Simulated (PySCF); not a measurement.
Compound: C5H7FN (doublet state).
Numbering: `[CH2:1]=[CH:2][CH2:3][N:4][C:5](=[CH2:6])[F:7]` (hydrogens: H8, H9 on C1; H10 on C2; H11, H12 on C3; H13, H14 on C6)

Cartesian coordinates in Å at the GFN2-xTB level; atoms count from 1:
```xyz
14
C5H7FN angstrom
C     -2.8598   -0.3624   -0.1134
C     -1.6704   -0.3932    0.4577
C     -0.3842   -0.5112   -0.2993
N      0.6816    0.0838    0.4224
C      1.7913    0.3983   -0.1449
C      2.8608    0.9694    0.4968
F      1.9637    0.1651   -1.4951
H     -2.9797   -0.4173   -1.1835
H     -3.7646   -0.2835    0.4635
H     -1.5538   -0.3361    1.5300
H     -0.1545   -1.5858   -0.4136
H     -0.4810   -0.1165   -1.3224
H      3.7563    1.2068   -0.0449
H      2.7938    1.1820    1.5448
```

The hyperfine couplings belong to this conformer and change with its torsions.

Theory: PySCF 2.14.0, UKS B3LYP, pcH-1 on C F H N, non-relativistic, mean-field spin-orbit, GIAO. Isolated species at its GFN2-xTB geometry (one conformer only). Couplings are sensitive to structure, and on GFN2-xTB geometries they can be far from those on DFT ones. Stability of the SCF solution: not tested. ⟨S²⟩ is 0.774 where a pure state has 0.75.

**Question.** Break the g tensor into its mass correction, gauge correction and orbital-Zeeman/spin–orbit terms.

**Answer.** 
```
                    Δg (ppm)     1     2     3
relativistic mass correction  -166  -166  -166
            gauge correction    -6    29    34
   orbital Zeeman/spin–orbit     7   954  2717
                       total  -166   816  2585
```

So g = 2.00215, 2.00314, 2.00490 and g_iso = 2.00340; the tensor is rhombic: the two nearest values differ by 36 % of g3 − g1. Axes: g2 points within 4° of the C5–F7 bond.

**Question.** How much does each term add to the isotropic shift?

**Answer.** The orbital-Zeeman/spin–orbit term 1226, the mass correction -166 and the gauge correction 19 ppm, for a total of 1079 ppm. The orbital-Zeeman/spin–orbit term is the largest in size. The mass correction is the same along every axis, so the anisotropy comes from the other two: their spans along these axes are 41 (gauge) and 2710 ppm (orbital Zeeman/spin–orbit).

**Question.** What are the electron Larmor frequencies g μB B/h along the three axes at 3350 mT?

**Answer.** 93.8758, 93.9219, 94.0048 GHz for g1, g2 and g3, a range of 129.0 MHz.

**Question.** What effective moment and Curie constant follow for a powder?

**Answer.** With the mean of g² = 4.0136 and S(S+1) = 0.75: μ_eff = √(⟨g²⟩S(S+1)) = 1.735 μB and χT = 0.12505·⟨g²⟩·S(S+1) = 0.376 cm³ K/mol (cgs; spin-Hamiltonian part alone).

**Question.** In a frozen sample, at which fields do the three g values resonate at 9.5, 34, 94 and 263 GHz (hyperfine left aside), and which band first spreads them over more than twice a line width of 0.3 mT?

**Answer.** 
| band | GHz | B(g3) mT | B(g2) mT | B(g1) mT | spread mT |
| --- | --- | --- | --- | --- | --- |
| X | 9.5 | 338.55 | 338.85 | 339.01 | 0.47 |
| Q | 34.0 | 1211.64 | 1212.71 | 1213.30 | 1.66 |
| W | 94.0 | 3349.83 | 3352.79 | 3354.43 | 4.60 |
| J | 263.0 | 9372.39 | 9380.67 | 9385.27 | 12.88 |

The spread grows in proportion to the frequency. Q band is the first where it exceeds 0.6 mT.

The largest Mulliken spin populations are on C6 (+0.77), N4 (+0.47) and C5 (-0.21). The positive populations add up to 1.32 and the negative ones to -0.32, together 2S = 1. The angles at C6 add up to 360.0°, so it is planar; its axial dipolar tensor and the negative couplings of its protons fit spin in a p orbital normal to that plane.

The HOMO–LUMO gaps are 6.53 eV among the α and 4.00 eV among the β orbitals.

On one thread of an Arm Neoverse V1, on a shared host, this took 47 s of wall time (with the writing of density and orbital grids) and 0.94 GiB of memory at its peak.

The SMILES draws the unpaired electron on N4; the largest computed Mulliken spin population is on C6 (0.77 against 0.47).
